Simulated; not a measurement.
The numbers below are computed, except where a source is named.
Task: Mt, 109 electrons, occupied as [Hg] 5f14 6p5 6d7 7s2 7d1 (a chosen configuration; the ground configuration is not known). Level of theory: Dirac Kohn-Sham, OLYP, spin-unpolarised, spherical densities, finite nucleus; open shells fill j = l - 1/2 first; Fermi nuclear charge, rms radius 6.02 fm (estimated from 0.836 A^(1/3) + 0.57 fm) (a radial shooting solver on a logarithmic mesh with Libxc functionals). Some entries of the table are withheld. Estimate them.

orbital,occ.,eigenvalue (hartree),<r^2> (bohr^2),<1/r> (bohr^-1)
1s1/2,2,-6533.060,0.0001552,173.6
2s1/2,2,-1310.315,0.002214,46.05
2p1/2,2,-1275.266,0.001442,46.51
2p3/2,4,-933.7551,0.002591,27.83
3s1/2,2,-348.4517,0.01456,16.26
3p1/2,2,-331.3956,0.01276,16.28
3p3/2,4,-249.3385,0.01872,11.30
3d3/2,4,-222.5301,0.01374,11.20
3d5/2,6,-208.0067,0.01527,10.42
4s1/2,2,-97.99465,0.06563,6.936
4p1/2,2,-89.72268,0.06384,6.856
4p3/2,4,-66.59492,0.08818,5.159
4d3/2,4,-53.66648,0.08411,(1)
4d5/2,6,-49.81800,0.09115,(2)
4f5/2,6,-32.80505,0.07890,4.496
4f7/2,8,-31.68503,0.08201,4.391
5s1/2,2,(3),0.2569,(4)
5p1/2,2,-21.14134,0.2679,3.091
5p3/2,4,-14.66764,0.3683,2.431
5d3/2,4,-9.35935,0.4222,2.224
5d5/2,6,-8.42763,0.4591,2.108
6s1/2,2,-4.41588,1.112,1.393
6p1/2,2,-3.16426,1.294,1.279
5f5/2,6,-2.26149,(5),(6)
5f7/2,8,-2.07905,(7),(8)
6p3/2,3,-1.90961,1.937,0.9958
6d3/2,4,-0.52658,3.610,0.7306
7s1/2,2,-0.49247,7.050,0.5124
6d5/2,3,-0.43244,4.177,0.6778
7d3/2,1,-0.02212,124.8,0.1154

Result: 
(1) 4d3/2 <1/r> (bohr^-1): 4.992
(2) 4d5/2 <1/r> (bohr^-1): 4.713
(3) 5s1/2 eigenvalue (hartree): -24.77819
(4) 5s1/2 <1/r> (bohr^-1): 3.195
(5) 5f5/2 <r^2> (bohr^2): 0.6832
(6) 5f5/2 <1/r> (bohr^-1): 1.707
(7) 5f7/2 <r^2> (bohr^2): 0.7184
(8) 5f7/2 <1/r> (bohr^-1): 1.662

The run behind this needed 0.33 s on one thread (processor not recorded).
